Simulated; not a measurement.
The mean radii <r> (bohr) of the occupied orbitals of an atom or ion are listed with their occupations. All-electron calculation, scalar-relativistic Kohn-Sham, LDA (Slater exchange, Perdew-Wang correlation), spin-polarised, spherical densities, finite nucleus; Fermi nuclear charge, rms radius of each element as measured or else 0.836 A^(1/3) + 0.57 fm. Program: a radial shooting solver on a logarithmic mesh with Libxc functionals.

| orbital | occ. | <r> |
|---|---|---|
| 1s down | 1 | 0.01241 |
| 1s up | 1 | 0.01241 |
| 2s up | 1 | 0.05202 |
| 2s down | 1 | 0.05202 |
| 2p up | 3 | 0.04937 |
| 2p down | 3 | 0.04937 |
| 3s up | 1 | 0.1344 |
| 3s down | 1 | 0.1344 |
| 3p up | 3 | 0.1401 |
| 3p down | 3 | 0.1401 |
| 3d up | 5 | 0.1279 |
| 3d down | 5 | 0.1278 |
| 4s up | 1 | 0.2891 |
| 4s down | 1 | 0.2891 |
| 4p up | 3 | 0.3142 |
| 4p down | 3 | 0.3142 |
| 4d up | 5 | 0.3249 |
| 4d down | 5 | 0.3248 |
| 4f up | 7 | 0.3157 |
| 4f down | 7 | 0.3156 |
| 5s up | 1 | 0.5892 |
| 5s down | 1 | 0.5880 |
| 5p up | 3 | 0.6664 |
| 5p down | 3 | 0.6650 |
| 5d up | 5 | 0.7699 |
| 5d down | 5 | 0.7686 |
| 6s up | 1 | 1.266 |
| 6s down | 1 | 1.276 |
| 6p up | 3 | 1.543 |
| 6p down | 3 | 1.564 |
| 5f up | 7 | 1.073 |
| 5f down | 1 | 1.091 |

Name the element and its charge. Open shells, if any, are filled with parallel spins first.

Answer. Z = 98, californium, charge +4: Cf4+ in [Rn] 5f8. The 1s radius gives Z: for a bare nucleus <r> = (2 gamma + 1)/(2Z) with gamma = sqrt(1 - (Z/c)^2), 0.01223 bohr for Z = 98, and screening makes it slightly larger (0.01241 here). The occupations add up to 94, and the charge is Z minus that.

Time and hardware: the calculation behind this took 0.42 s of wall time on one thread (processor not recorded).
